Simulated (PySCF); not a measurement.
Molecule: [Ti(OCHMe2)Cl3] (SMILES CC(C)[O][Ti]([Cl])([Cl])[Cl]).

Atom-mapped SMILES (the numbers label the heavy atoms): `[CH3:1][CH:2]([CH3:3])[O:4][Ti:5]([Cl:6])([Cl:7])[Cl:8]` (H(Xn): hydrogen on atom n).

Geometry PBE0-D3(BJ)/def2-SVP throughout; GIAO in PySCF 2.14, gas phase, one conformer, non-relativistic; equivalent atoms averaged; functional PBE0.

(1) How do the absolute shieldings σ depend on the basis set? (ppm; last column core-seconds on 1 thread of an Arm Neoverse V1, shared host)

(2) Which nucleus moves most, in ppm?

(3) Taking the largest basis, def2-TZVP (322 functions), as the yardstick, rank the others by their worst heavy-atom deviation.

Results:

(1) 
```tsv
basis set	functions	C2	C1/C3	O4	Ti5	Cl6/Cl7/Cl8	H(C2)	H(C1)/H(C3)	core-s
STO-3G	72	167.5	211.8	221.2	1021.4	957.8	29.47	31.12	11
pcSseg-0	116	98.2	164.6	-151.2	-587.2	171.6	28.02	30.86	18
6-31G	116	109.7	173.2	-125.1	-447.5	196.0	27.67	30.81	25
6-31G*	158	107.3	169.1	-114.2	-414.0	241.2	27.49	30.48	38
def2-SVP	176	107.5	169.1	-113.1	-513.3	247.1	27.02	29.88	38
cc-pVDZ	188	106.4	170.4	-127.5	-510.6	282.9	26.85	29.78	42
pcSseg-1	220	91.2	157.9	-165.1	-623.2	197.4	26.92	29.67	46
aug-cc-pVDZ	295	105.0	170.0	-117.3	-531.3	304.8	26.78	29.75	82
def2-TZVP	322	94.0	160.5	-145.7	-531.7	240.0	26.98	29.92	87
```

(2) Ti5 (Ti bonded to 3 Cl, O): from -623.2 ppm with pcSseg-1 to 1021.4 ppm with STO-3G. The smallest spread is 1.45 ppm, at H(C1)/H(C3). Proton shifts span only some 12 ppm, so a few tenths of a ppm matter as much there as several ppm in carbon.

(3) def2-SVP 32.6 ppm (176 functions), cc-pVDZ 42.9 ppm (188 functions), aug-cc-pVDZ 64.8 ppm (295 functions), pcSseg-0 68.3 ppm (116 functions), 6-31G 84.2 ppm (116 functions), pcSseg-1 91.5 ppm (220 functions), 6-31G* 117.7 ppm (158 functions), STO-3G 1553.0 ppm (72 functions).

A small basis that lands close on one nucleus may do so by chance; judge by the trend and by all nuclei.
